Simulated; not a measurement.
Computed order of ionisation of tennessine. At each step one electron was removed from each of the four highest sub-shells of the ion before, moves of one valence electron (up to charge 6) and the configuration listed by NIST were tried, and the lowest configuration was kept. Level of theory: Dirac Kohn-Sham, PBE, spin-unpolarised, spherical densities, finite nucleus; Fermi nuclear charge, rms radius of each element as measured or else 0.836 A^(1/3) + 0.57 fm (a radial shooting solver on a logarithmic mesh with Libxc functionals). Sub-shells are occupied by j as written (lower j first in brackets).

species,lowest configuration found,margin to the next tried (eV),IE (eV)
Ts14+,"[Rn] 5f14 6d(3/2: 3, 5/2: 0)",62.594,249.10
Ts15+,"[Rn] 5f14 6d(3/2: 2, 5/2: 0)",63.534,269.14
Ts16+,"[Rn] 5f14 6d(3/2: 1, 5/2: 0)",64.470,289.49
Ts17+,[Rn] 5f14,65.401,376.48
Ts18+,"[Hg] 5f14 6p(1/2: 2, 3/2: 3)",69.038,399.39
Ts19+,"[Hg] 5f14 6p(1/2: 2, 3/2: 2)",72.397,422.54
Ts20+,"[Hg] 5f14 6p(1/2: 2, 3/2: 1)",75.863,445.94
Ts21+,"[Hg] 5f14 6p(1/2: 2, 3/2: 0)",79.433,552.68
Ts22+,"[Hg] 5f(5/2: 6, 7/2: 7) 6p(1/2: 2, 3/2: 0)",5.042,588.01
Ts23+,"[Hg] 5f(5/2: 6, 7/2: 6) 6p(1/2: 2, 3/2: 0)",0.317,619.36
Ts24+,"[Hg] 5f(5/2: 6, 7/2: 6) 6p(1/2: 1, 3/2: 0)",4.551,647.84
Ts25+,"[Hg] 5f(5/2: 6, 7/2: 6)",7.536,687.17
Ts26+,"[Hg] 5f(5/2: 6, 7/2: 5)",10.874,724.47
Ts27+,"[Hg] 5f(5/2: 6, 7/2: 4)",11.123,762.33

Spin polarisation and multiplet splitting are left out, so open shells lie too high by an amount that depends on their filling.

Timing: 15 timed runs behind this took 0.21 to 0.27 s of wall time each (median 0.24 s), on one thread (processor not recorded).
